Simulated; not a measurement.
A set of 12 reactions (silylene extrusion), with CCSD(T)/CBS values in kJ/mol:

| reaction | ΔE |
| --- | --- |
| `CS[SiH](F)[SiH3]` → `F[SiH3]` + `CS[SiH]` | 163.1 |
| `N=C(O)[SiH](N)O` → `N=CO` + `N[Si]O` | 134.9 |
| `C[Si](N)(S)Cl` → `CCl` + `N[Si]S` | 305.6 |
| `[SiH3][OH+][InH3-]` → `[OH2+][InH3-]` + `[SiH2]` | 317.9 |
| `C[SiH2]C(F)BF` → `CC(F)BF` + `[SiH2]` | 259.6 |
| `C[SiH](C)[SiH2]F` → `C[Si]C` + `F[SiH3]` | 221.5 |
| `[SiH3]CO[SiH2]Cl` → `CO[SiH2]Cl` + `[SiH2]` | 217.9 |
| `O[SiH](F)CCl` → `FCCl` + `O[SiH]` | 427.7 |
| `F[SiH]([AlH2])S` → `[AlH3]` + `F[Si]S` | 146.3 |
| `OC[SiH2][TeH]` → `OC[TeH]` + `[SiH2]` | 308.1 |
| `C[SiH](S)O[SiH3]` → `CO[SiH3]` + `[SiH]S` | 389.5 |
| `CS[SiH](F)[SiH3]` → `CS[SiH3]` + `F[SiH]` | 211.1 |

Calculated with an electronic-structure code (gas phase, PBE0-D4/def2-TZVP geometries, no zero-point term in ΔE). CCSD(T)/CBS adds triple-zeta CCSD(T) − MP2 to the extrapolated MP2 energy (def2 sets, frozen cores). This one scheme is used for every species. Functionals use def2-TZVPP. B3LYP here is the variant with VWN-RPA as its local correlation; programs differ in this. def2 core potentials past Kr. For In, Te outer-core shells are correlated without core-valence functions, which leaves a few kJ/mol of doubt a bond. One conformer a species, not always the lowest. Close contacts that the SMILES don't draw, and that count in the energies: S···Al 2.53 Å in `F[SiH]([AlH2])S`.

Task: Give the mean, mean absolute and largest difference (level minus CCSD(T)/CBS, kJ/mol) for: PBE-D4, PBE0-D4, B3LYP-D4, ωB97X-V, ωB97M-V, PBE, r2SCAN, B3LYP, HF/def2-TZVPP, CCSD(T)/def2-TZVPP, HF/def2-QZVPP, MP2/def2-QZVPP, SCS-MP2/def2-QZVPP, MP2/CBS(def2). (Best estimate.)

Result: the program gave:
```csv
level,mean,mean absolute,largest
PBE-D4,-2.4,12.3,-28.3
PBE0-D4,9.6,11.3,20.5
B3LYP-D4,-7.9,7.9,-18.4
ωB97X-V,8.1,8.8,15.7
ωB97M-V,-6.8,6.8,-13.3
PBE,-12.3,13.6,-38.1
r2SCAN,13.5,13.5,22.6
B3LYP,-23.7,23.7,-35.8
HF/def2-TZVPP,-18.9,18.9,-33.8
CCSD(T)/def2-TZVPP,-7.2,7.2,-11.2
HF/def2-QZVPP,-18.5,18.5,-34.4
MP2/def2-QZVPP,14.4,14.4,21.7
SCS-MP2/def2-QZVPP,2.2,4.4,10.5
MP2/CBS(def2),17.3,17.3,24.9
```

The largest T1 diagnostic in the set is 0.016, for `[SiH]S` (customary mark 0.02).

CCSD(T)/CBS is a level of theory with its own doubt, and the functionals carry their triple-zeta basis error, so these figures describe this set and don't rank the functionals.

Wall-clock times of runs on species here (3 to 14 atoms): PBE-D4/def2-TZVPP single point (31 runs), 0.3 to 5.5 s each on 2 to 4 threads, plus one NVIDIA H100 GPU for one of the runs; B97M-V/def2-TZVPP single point (23 runs), 0.65 to 20 s each on 2 to 4 threads; CCSD(T)/def2-TZVPP single point (31 runs), 0.35 s to 24 min each on 2 to 4 threads, plus one NVIDIA H100 GPU for one of the runs; PBE0-D4/def2-TZVP vibrational analysis (23 runs), 0.9 s to 6.3 min each on 2 to 4 threads. They ran on various AMD EPYC, Arm Neoverse and Intel Xeon processors (where recorded). Some hosts and some GPUs were shared, so the times are rough. The program was a development build.
